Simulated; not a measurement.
All-electron atom: Ni3+ in [Ar] 3d7.

Method: Dirac Kohn-Sham, BLYP, spin-unpolarised, spherical densities, point nucleus; open shells are shared between the two j in proportion to 2j + 1; computed with a radial shooting solver on a logarithmic mesh with Libxc functionals.

Energy parts (eV):
part                      energy
total                 -41322.218
kinetic                41994.775
electron-nucleus      -98282.486
Hartree                16667.828
exchange-correlation   -1702.334

Orbitals (lengths in bohr, moments of r in powers of bohr; r(max) is where P^2 peaks):
| orbital | occ. | eigenvalue (eV) | <1/r> | <r> | <r^2> | r(max) | small-component weight |
|---|---|---|---|---|---|---|---|
| 1s1/2 | 2 | -8253.128 | 28.09 | 0.05409 | 0.003935 | 0.03539 | 1.02e-02 |
| 2s1/2 | 2 | -1022.137 | 6.097 | 0.2448 | 0.07076 | 0.2046 | 1.91e-03 |
| 2p1/2 | 2 | -896.9586 | 6.050 | 0.2131 | 0.05583 | 0.1630 | 1.89e-03 |
| 2p3/2 | 4 | -879.4590 | 5.925 | 0.2163 | 0.05740 | 0.1656 | 1.86e-03 |
| 3s1/2 | 2 | -150.3341 | 1.936 | 0.7353 | 0.6239 | 0.6380 | 4.26e-04 |
| 3p1/2 | 2 | -112.0750 | 1.811 | 0.7628 | 0.6850 | 0.6393 | 3.84e-04 |
| 3p3/2 | 4 | -109.8152 | 1.782 | 0.7724 | 0.7022 | 0.6469 | 3.76e-04 |
| 3d3/2 | 2.8 | -47.2097 | 1.460 | 0.8956 | 1.020 | 0.6164 | 2.67e-04 |
| 3d5/2 | 4.2 | -46.9381 | 1.453 | 0.8999 | 1.029 | 0.6189 | 2.65e-04 |

The highest occupied level is 3d5/2 at -46.938 eV. Summed over all electrons, <r^2> = 13.10 bohr^2, which gives a Langevin (diamagnetic) susceptibility term of -10.4 x 10^-6 cm^3/mol. For comparison, the ionisation energy in NIST's Atomic Spectra Database is 54.9 eV (semi-empirical). In exact Kohn-Sham theory the highest level is minus the ionisation energy, but local and semilocal functionals leave it too shallow, through self-interaction and a potential that decays too fast; potentials with the right tail come closer.

Beside tabulated values, note that spin-unpolarised runs miss the spin-polarisation part of the exchange energy of open shells.

The calculation behind this took 0.09 s of wall time on one thread (processor not recorded).
